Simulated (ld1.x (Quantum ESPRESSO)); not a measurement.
## PBE TM dataset for copper (Cu), fully relativistic all-electron reference.

ld1.x (Quantum ESPRESSO) 7.5 was run on this input:

```
&input
   title='Cu', zed=29., rel=2, dft='PBE', iswitch=3,
   config='[Ar] 3d10 4s1 4p0', rel_dist='average',
   nld=5, rlderiv=1.55, eminld=-10.0, emaxld=5.0, deld=0.04
 /
 &inputp
   pseudotype=2, tm=.true., lloc=1,
   nlcc=.true., new_core_ps=.true., rcore=0.70,
   file_pseudopw='Cu.UPF', file_wfcaegen='ae.wfc', file_wfcncgen='nc.wfc', file_beta='beta', file_chi='chi'
 /
3
3S  1  0   2.00   0.00  1.15  1.15  0.0
3D  3  2  10.00   0.00  1.40  1.40  0.0
3P  2  1   6.00   0.00  1.15  1.15  0.0
 &test
   configts(1)='3s2 3p6 3d10 4s1 4p0'
 /
```

Command:

```bash
ld1.x < Cu.in > Cu.out
```

The program printed (shortened: banner, matrices, multipoles, cross overlaps and the repeated all-electron block are left out):

```
Program LD1 v.7.5
     --------------------------- All-electron run ----------------------------

     Cu
     dirac relativistic calculation

     atomic number is 29.00
     dft =PBE   lsd =0 sic =0 latt =0  beta=0.20 tr2=1.0E-14
     Exchange-correlation= PBE
                           (   1   4   3   4   0   0   0)
     mesh =1199 r(mesh) = 100.25372 a.u. xmin = -7.00 dx = 0.01250
     1 Ry =  13.60569312 eV, c = 137.03599908

     n l j   nl                  e(Ry)          e(Ha)          e(eV)
     Spin orbit split results
     1 0 0.5 1S 1( 2.00)      -650.3833      -325.1917     -8848.9156
     2 0 0.5 2S 1( 2.00)       -78.0636       -39.0318     -1062.1091
     2 1 0.5 2P 1( 2.00)       -68.3826       -34.1913      -930.3927
     2 1 1.5 2P 1( 4.00)       -66.8762       -33.4381      -909.8964
     3 0 0.5 3S 1( 2.00)        -8.4283        -4.2141      -114.6725
     3 1 0.5 3P 1( 2.00)        -5.4286        -2.7143       -73.8603
     3 1 1.5 3P 1( 4.00)        -5.2390        -2.6195       -71.2798
     3 2 1.5 3D 1( 4.00)        -0.3824        -0.1912        -5.2022
     3 2 2.5 3D 1( 6.00)        -0.3625        -0.1813        -4.9322
     4 0 0.5 4S 1( 1.00)        -0.3388        -0.1694        -4.6097
     4 1 0.5 4P 1( 0.00)        -0.0530        -0.0265        -0.7210
     4 1 1.5 4P 1( 0.00)        -0.0504        -0.0252        -0.6863
     Averaged results
     1 0     1S 1( 2.00)      -650.3833      -325.1917     -8848.9156
     2 0     2S 1( 2.00)       -78.0636       -39.0318     -1062.1091
     2 1     2P 1( 6.00)       -67.3783       -33.6892      -916.7285
     3 0     3S 1( 2.00)        -8.4283        -4.2141      -114.6725
     3 1     3P 1( 6.00)        -5.3022        -2.6511       -72.1400
     3 2     3D 1(10.00)        -0.3704        -0.1852        -5.0402
     4 0     4S 1( 1.00)        -0.3388        -0.1694        -4.6097
     4 1     4P 1( 0.00)        -0.0513        -0.0256        -0.6979

     final scf error:  5.6E-15 reached in  41 iterations

     Etot =   -3309.806908 Ry,   -1654.903454 Ha,  -45032.217090 eV

     Ekin =    3367.178104 Ry,    1683.589052 Ha,   45812.791976 eV
     Encl =   -7978.191599 Ry,   -3989.095799 Ha, -108548.826567 eV
     Eh   =    1436.386925 Ry,     718.193463 Ha,   19543.039713 eV
     Exc  =    -135.180339 Ry,     -67.590170 Ha,   -1839.222211 eV

     normalization and overlap integrals

     s(1S/1S) =  1.000000  <r> =   0.0521  <r2> =    0.0037  r(max) =   0.0341
     s(2S/2S) =  1.000000  <r> =   0.2350  <r2> =    0.0652  r(max) =   0.1960
     s(2P/2P) =  1.000000  <r> =   0.2041  <r2> =    0.0512  r(max) =   0.1565
     s(2P/2P) =  1.000000  <r> =   0.2074  <r2> =    0.0528  r(max) =   0.1585
     s(3S/3S) =  1.000000  <r> =   0.7118  <r2> =    0.5863  r(max) =   0.6112
     s(3P/3P) =  1.000000  <r> =   0.7421  <r2> =    0.6523  r(max) =   0.6112
     s(3P/3P) =  1.000000  <r> =   0.7530  <r2> =    0.6715  r(max) =   0.6189
     s(3D/3D) =  1.000000  <r> =   1.0397  <r2> =    1.5488  r(max) =   0.6036
     s(3D/3D) =  1.000000  <r> =   1.0528  <r2> =    1.5951  r(max) =   0.6036
     s(4S/4S) =  1.000000  <r> =   2.9363  <r2> =   10.2164  r(max) =   2.2710
     s(4P/4P) =  1.000000  <r> =   5.1181  <r2> =   32.6442  r(max) =   3.6064
     s(4P/4P) =  1.000000  <r> =   5.2119  <r2> =   33.8482  r(max) =   3.6977

     ------------------------ End of All-electron run ------------------------

     --------------------- Generating NC pseudopotential ---------------------

      Generating local pot.: lloc=1, j= 0.50, matching radius rcloc =   1.1500

      Generating local pot.: lloc=1, j= 1.50, matching radius rcloc =   1.1500

      Computing core charge for nlcc:

       r > 0.70 : true rho core
      Core charge pseudized with two Bessel functions
      Integrated core pseudo-charge :   1.45

     Fully relativistic calculation: |psi|^2

     Wfc 3S LC norm =  0.99954478 SC norm =  0.00045480 missing  0.00000042

     Wfc 3D LC norm =  0.99975171 SC norm =  0.00024823 missing  0.00000006

     Wfc 3D LC norm =  0.99975514 SC norm =  0.00023749 missing  0.00000737

      Wfc   3S  rcut= 1.142  Using Troullier-Martins method

      Wfc   3D  rcut= 1.395  Using Troullier-Martins method

      Wfc   3D  rcut= 1.395  Using Troullier-Martins method

     ------------------- End of pseudopotential generation -------------------

     Computing logarithmic derivative in   1.55111
     Computing logarithmic derivative in   1.55111
     Computing the partial wave expansion
     R is outside the sphere for l=    0 j= 0.50
       no projector for channel:   1
       no projector for channel:   1
     R is outside the sphere for l=    2 j= 1.50
     R is outside the sphere for l=    2 j= 2.50

     ---------------------- Testing the pseudopotential ----------------------

     Cu
     dirac relativistic calculation

     atomic number is 29.00   valence charge is 19.00
     dft =PBE   lsd =0 sic =0 latt =0  beta=0.20 tr2=1.0E-14
     mesh =1199 r(mesh) = 100.25372 xmin = -7.00 dx = 0.01250

     n l  j  nl             e AE (Ry)       e PS (Ry)    De AE-PS (Ry)
     1 0 0.5 3S   1( 2.00)       -8.42828       -8.42827       -0.00001
     2 1 0.5 3P   1( 2.00)       -5.42864       -5.30144       -0.12720  !
     2 1 1.5 3P   1( 4.00)       -5.23897       -5.30144        0.06247  !
     3 2 1.5 3D   1( 4.00)       -0.38235       -0.38235       -0.00001
     3 2 2.5 3D   1( 6.00)       -0.36251       -0.36252        0.00001
     2 0 0.5 4S   1( 1.00)       -0.33881       -0.36458        0.02577  !
     3 1 0.5 4P   1( 0.00)       -0.05300       -0.05189       -0.00111
     3 1 1.5 4P   1( 0.00)       -0.05044       -0.05189        0.00145

     eps = 6.7E-15  iter = 14

     Etot =   -3309.806908 Ry,   -1654.903454 Ha,  -45032.217090 eV
     Etotps =  -388.500520 Ry,    -194.250260 Ha,   -5285.818858 eV

     Ekin =     208.327535 Ry,     104.163767 Ha,    2834.440510 eV
     Encl =    -879.100945 Ry,    -439.550472 Ha,  -11960.777679 eV
     Ehrt =     345.484419 Ry,     172.742210 Ha,    4700.554988 eV
     Ecxc =     -39.319065 Ry,     -19.659533 Ha,    -534.963135 eV
     (Ecc =      -1.040520 Ry,      -0.520260 Ha,     -14.156990 eV)
     Epseu=     -23.892465 Ry,     -11.946232 Ha,    -325.073541 eV

     ---------------------- End of pseudopotential test ----------------------
```

A Bessel basis up to 400 Ry misses an occupied level by 3.32 Ry, so cutoffs and ghosts were not judged. The potential misses its own reference levels by up to 1.7 eV, so it is not fit for use. ld1.x takes every shell without a wave as core, so the model core holds the 4s electrons as well and exchange and correlation see them twice. This cancels in the reference configuration, but the file is broken for other ones, and its errors say nothing about a proper core correction.

Generation and configuration tests took about 2 s on one core of a shared server CPU.

Transferability test of the new file with ld1.x, input:

```
&input
   title='Cu', zed=29., rel=2, dft='PBE', iswitch=2,
   config='[Ar] 3d10 4s1 4p0', rel_dist='average'
 /
 &test
   file_pseudo='Cu.UPF', nconf=8,
   configts(1)='3s2 3p6 3d10 4s1 4p0',
   configts(2)='3s2 3p6 3d10 4s0 4p0',
   configts(3)='3s2 3p6 3d9 4s0 4p0',
   configts(4)='3s2 3p6 3d8 4s0 4p0',
   configts(5)='3s2 3p6 3d10 4s0 4p1',
   configts(6)='3s2 3p5 3d10 4s1 4p0',
   configts(7)='3s2 3p6 3d9 4s1 4p0',
   configts(8)='3s2 3p6 3d10 4s0.5 4p0'
 /
```

```bash
ld1.x < Cu.test.in > Cu.test.out
```

Pseudopotential blocks of its output, shortened (energy terms left out):

```
     ---------------------- Testing the pseudopotential ----------------------

     n l  j  nl             e AE (Ry)       e PS (Ry)    De AE-PS (Ry)
     1 0 0.5 3S   1( 2.00)       -8.42828       -8.42827       -0.00001
     2 1 0.5 3P   1( 2.00)       -5.42864       -5.30144       -0.12720  !
     2 1 1.5 3P   1( 4.00)       -5.23897       -5.30144        0.06247  !
     3 2 1.5 3D   1( 4.00)       -0.38235       -0.38235       -0.00001
     3 2 2.5 3D   1( 6.00)       -0.36251       -0.36252        0.00001
     2 0 0.5 4S   1( 1.00)       -0.33881       -0.36458        0.02577  !
     3 1 0.5 4P   1( 0.00)       -0.05300       -0.05189       -0.00111
     3 1 1.5 4P   1( 0.00)       -0.05044       -0.05189        0.00145

     eps = 9.1E-15  iter = 15

     Etot =   -3309.806908 Ry,   -1654.903454 Ha,  -45032.217090 eV
     Etotps =  -388.500520 Ry,    -194.250260 Ha,   -5285.818855 eV

     ---------------------- End of pseudopotential test ----------------------

          ---------------------- Testing the pseudopotential ----------------------

     n l  j  nl             e AE (Ry)       e PS (Ry)    De AE-PS (Ry)
     1 0 0.5 3S   1( 2.00)       -9.06162       -9.09130        0.02968  !
     2 1 0.5 3P   1( 2.00)       -6.06391       -5.96573       -0.09818  !
     2 1 1.5 3P   1( 4.00)       -5.87488       -5.96573        0.09084  !
     3 2 1.5 3D   1( 4.00)       -1.01595       -1.04434        0.02839  !
     3 2 2.5 3D   1( 6.00)       -0.99589       -1.02422        0.02833  !
     2 0 0.5 4S   1( 0.00)       -0.87403       -0.93374        0.05971  !
     3 1 0.5 4P   1( 0.00)       -0.48588       -0.51055        0.02467  !
     3 1 1.5 4P   1( 0.00)       -0.47925       -0.51055        0.03130  !

     eps = 2.6E-15  iter = 16

     Etot =   -3309.207997 Ry,   -1654.603998 Ha,  -45024.068481 eV
     Etotps =  -387.859135 Ry,    -193.929568 Ha,   -5277.092370 eV
     dEtot_ae =       0.598912 Ry
     dEtot_ps =       0.641385 Ry,   Delta E=      -0.042473 Ry

     ---------------------- End of pseudopotential test ----------------------

          ---------------------- Testing the pseudopotential ----------------------

     n l  j  nl             e AE (Ry)       e PS (Ry)    De AE-PS (Ry)
     1 0 0.5 3S   1( 2.00)      -10.30828      -10.34911        0.04083  !
     2 1 0.5 3P   1( 2.00)       -7.30182       -7.21331       -0.08851  !
     2 1 1.5 3P   1( 4.00)       -7.11059       -7.21331        0.10272  !
     3 2 1.5 3D   1( 3.60)       -2.19072       -2.22725        0.03653  !
     3 2 2.5 3D   1( 5.40)       -2.16867       -2.20517        0.03650  !
     2 0 0.5 4S   1( 0.00)       -1.64228       -1.73390        0.09161  !
     3 1 0.5 4P   1( 0.00)       -1.13644       -1.17345        0.03701  !
     3 1 1.5 4P   1( 0.00)       -1.12402       -1.17345        0.04943  !

     eps = 6.8E-16  iter = 16

     Etot =   -3307.640043 Ry,   -1653.820021 Ha,  -45002.735383 eV
     Etotps =  -386.258185 Ry,    -193.129093 Ha,   -5255.310335 eV
     dEtot_ae =       2.166865 Ry
     dEtot_ps =       2.242335 Ry,   Delta E=      -0.075469 Ry

     ---------------------- End of pseudopotential test ----------------------

          ---------------------- Testing the pseudopotential ----------------------

     n l  j  nl             e AE (Ry)       e PS (Ry)    De AE-PS (Ry)
     1 0 0.5 3S   1( 2.00)      -11.80769      -11.85774        0.05005  !
     2 1 0.5 3P   1( 2.00)       -8.78782       -8.70501       -0.08282  !
     2 1 1.5 3P   1( 4.00)       -8.59274       -8.70501        0.11227  !
     3 2 1.5 3D   1( 3.20)       -3.60917       -3.64526        0.03609  !
     3 2 2.5 3D   1( 4.80)       -3.58500       -3.62118        0.03618  !
     2 0 0.5 4S   1( 0.00)       -2.53746       -2.66877        0.13131  !
     3 1 0.5 4P   1( 0.00)       -1.92780       -1.97549        0.04768  !
     3 1 1.5 4P   1( 0.00)       -1.90908       -1.97549        0.06641  !

     eps = 5.1E-15  iter = 18

     Etot =   -3304.772160 Ry,   -1652.386080 Ha,  -44963.715854 eV
     Etotps =  -383.353026 Ry,    -191.676513 Ha,   -5215.783628 eV
     dEtot_ae =       5.034748 Ry
     dEtot_ps =       5.147494 Ry,   Delta E=      -0.112746 Ry

     ---------------------- End of pseudopotential test ----------------------

          ---------------------- Testing the pseudopotential ----------------------

     n l  j  nl             e AE (Ry)       e PS (Ry)    De AE-PS (Ry)
     1 0 0.5 3S   1( 2.00)       -8.58454       -8.59593        0.01139  !
     2 1 0.5 3P   1( 2.00)       -5.58590       -5.46947       -0.11643  !
     2 1 1.5 3P   1( 4.00)       -5.39660       -5.46947        0.07287  !
     3 2 1.5 3D   1( 4.00)       -0.53775       -0.54759        0.00984  !
     3 2 2.5 3D   1( 6.00)       -0.51778       -0.52757        0.00980  !
     2 0 0.5 4S   1( 0.00)       -0.44608       -0.48022        0.03414  !
     3 1 0.5 4P   1( 0.33)       -0.12844       -0.12598       -0.00246
     3 1 1.5 4P   1( 0.67)       -0.12487       -0.12598        0.00111

     eps = 2.1E-15  iter = 19

     Etot =   -3309.502894 Ry,   -1654.751447 Ha,  -45028.080769 eV
     Etotps =  -388.166232 Ry,    -194.083116 Ha,   -5281.270637 eV
     dEtot_ae =       0.304014 Ry
     dEtot_ps =       0.334288 Ry,   Delta E=      -0.030274 Ry

     ---------------------- End of pseudopotential test ----------------------

          ---------------------- Testing the pseudopotential ----------------------

     n l  j  nl             e AE (Ry)       e PS (Ry)    De AE-PS (Ry)
     1 0 0.5 3S   1( 2.00)       -9.58745       -9.61284        0.02539  !
     2 1 0.5 3P   1( 1.67)       -6.58004       -6.46681       -0.11323  !
     2 1 1.5 3P   1( 3.33)       -6.38764       -6.46681        0.07917  !
     3 2 1.5 3D   1( 4.00)       -1.45905       -1.46749        0.00843  !
     3 2 2.5 3D   1( 6.00)       -1.43692       -1.44523        0.00831  !
     2 0 0.5 4S   1( 1.00)       -1.00622       -1.06137        0.05515  !
     3 1 0.5 4P   1( 0.00)       -0.57323       -0.58065        0.00742  !
     3 1 1.5 4P   1( 0.00)       -0.56487       -0.58065        0.01578  !

     eps = 7.0E-15  iter = 16

     Etot =   -3303.959312 Ry,   -1651.979656 Ha,  -44952.656485 eV
     Etotps =  -382.645850 Ry,    -191.322925 Ha,   -5206.162007 eV
     dEtot_ae =       5.847597 Ry
     dEtot_ps =       5.854670 Ry,   Delta E=      -0.007074 Ry

     ---------------------- End of pseudopotential test ----------------------

          ---------------------- Testing the pseudopotential ----------------------

     n l  j  nl             e AE (Ry)       e PS (Ry)    De AE-PS (Ry)
     1 0 0.5 3S   1( 2.00)       -9.50735       -9.51300        0.00564  !
     2 1 0.5 3P   1( 2.00)       -6.50044       -6.37841       -0.12202  !
     2 1 1.5 3P   1( 4.00)       -6.30890       -6.37841        0.06951  !
     3 2 1.5 3D   1( 3.60)       -1.39893       -1.40360        0.00467
     3 2 2.5 3D   1( 5.40)       -1.37715       -1.38189        0.00474
     2 0 0.5 4S   1( 1.00)       -0.99911       -1.05312        0.05401  !
     3 1 0.5 4P   1( 0.00)       -0.57037       -0.57884        0.00847  !
     3 1 1.5 4P   1( 0.00)       -0.56215       -0.57884        0.01669  !

     eps = 7.0E-15  iter = 15

     Etot =   -3308.955862 Ry,   -1654.477931 Ha,  -45020.638022 eV
     Etotps =  -387.646221 Ry,    -193.823110 Ha,   -5274.195521 eV
     dEtot_ae =       0.851046 Ry
     dEtot_ps =       0.854299 Ry,   Delta E=      -0.003253 Ry

     ---------------------- End of pseudopotential test ----------------------

          ---------------------- Testing the pseudopotential ----------------------

     n l  j  nl             e AE (Ry)       e PS (Ry)    De AE-PS (Ry)
     1 0 0.5 3S   1( 2.00)       -8.72817       -8.74266        0.01449  !
     2 1 0.5 3P   1( 2.00)       -5.72949       -5.61653       -0.11296  !
     2 1 1.5 3P   1( 4.00)       -5.54014       -5.61653        0.07640  !
     3 2 1.5 3D   1( 4.00)       -0.68313       -0.69709        0.01395  !
     3 2 2.5 3D   1( 6.00)       -0.66319       -0.67713        0.01394  !
     2 0 0.5 4S   1( 0.50)       -0.59514       -0.63753        0.04239  !
     3 1 0.5 4P   1( 0.00)       -0.25444       -0.26450        0.01007  !
     3 1 1.5 4P   1( 0.00)       -0.24984       -0.26450        0.01467  !

     eps = 7.3E-15  iter = 22

     Etot =   -3309.574474 Ry,   -1654.787237 Ha,  -45029.054654 eV
     Etotps =  -388.251082 Ry,    -194.125541 Ha,   -5282.425077 eV
     dEtot_ae =       0.232435 Ry
     dEtot_ps =       0.249438 Ry,   Delta E=      -0.017003 Ry

     ---------------------- End of pseudopotential test ----------------------
```
